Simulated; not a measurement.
Results of a calculation; reference values are marked as such.
All-electron atom: Th+ in [Rn] 6d1 7s2.

Code: a radial shooting solver on a logarithmic mesh with Libxc functionals. Model: scalar-relativistic Kohn-Sham, r2SCAN, spin-polarised, spherical densities, finite nucleus; open shells are filled with parallel spins first (spin-orbit coupling, left out, can overturn this in heavy ions); meta-GGA in the generalised Kohn-Sham scheme; Fermi nuclear charge, rms radius 5.7848 fm.

Energy parts (eV):
| part | energy |
|---|---|
| total | -719370.76 |
| kinetic | 837659.30 |
| electron-nucleus | -1812647.75 |
| Hartree | 267959.13 |
| exchange-correlation | -12341.43 |

Orbitals (lengths in bohr, moments of r in powers of bohr; r(max) is where P^2 peaks):
orbital,occ.,eigenvalue (eV),<1/r>,<r>,r(max)
1s up,1,-110044.3,117.9,0.01410,0.008451
1s down,1,-110044.3,117.9,0.01410,0.008451
2s up,1,-20448.78,27.80,0.05922,0.04994
2s down,1,-20448.75,27.80,0.05922,0.04994
2p up,3,-17121.71,23.49,0.05487,0.04243
2p down,3,-17121.69,23.49,0.05487,0.04243
3s up,1,-5145.459,10.28,0.1526,0.1411
3s down,1,-5145.455,10.28,0.1526,0.1411
3p up,3,-4212.921,9.053,0.1564,0.1433
3p down,3,-4212.916,9.053,0.1564,0.1433
3d up,5,-3372.106,8.411,0.1423,0.1172
3d down,5,-3372.090,8.411,0.1423,0.1172
4s up,1,-1307.989,4.468,0.3317,0.3149
4s down,1,-1307.974,4.468,0.3317,0.3149
4p up,3,-1001.909,3.958,0.3561,0.3353
4p down,3,-1001.897,3.957,0.3561,0.3353
4d up,5,-682.0974,3.571,0.3705,0.3389
4d down,5,-682.0812,3.571,0.3705,0.3389
4f up,7,-340.2725,3.219,0.3704,0.2969
4f down,7,-340.2526,3.219,0.3704,0.2970
5s up,1,-295.1040,1.985,0.6992,0.6609
5s down,1,-295.0339,1.985,0.6993,0.6608
5p up,3,-201.9755,1.721,0.7854,0.7325
5p down,3,-201.9132,1.721,0.7855,0.7325
5d up,5,-100.2542,1.420,0.9288,0.8331
5d down,5,-100.2083,1.420,0.9289,0.8333
6s up,1,-54.4707,0.8516,1.544,1.418
6s down,1,-54.3117,0.8560,1.536,1.416
6p up,3,-31.5920,0.6889,1.873,1.678
6p down,3,-31.1018,0.6958,1.858,1.669
6d up,1,-9.7854,0.4501,2.837,2.343
6d down,0,-8.9684,0.4463,2.883,2.329
7s up,1,-10.3563,0.3421,3.698,3.359
7s down,1,-9.8510,0.3293,3.809,3.431

The highest occupied level is 6d up at -9.785 eV. The density falls to 0.001 e/bohr^3 at r = 5.13 bohr. The electron density at the nucleus is 5.726e+06 e/bohr^3 (large components only). The spin density at the nucleus is 5.78 e/bohr^3 (1s 0.13, 2s -0.58, 3s 0.05, 4s 0.77, 5s -0.25, 6s -14.02, 7s 19.68). Spin moment in Bohr magnetons: 1.

The run behind this took 0.43 s (wall time) on one thread (processor not recorded).
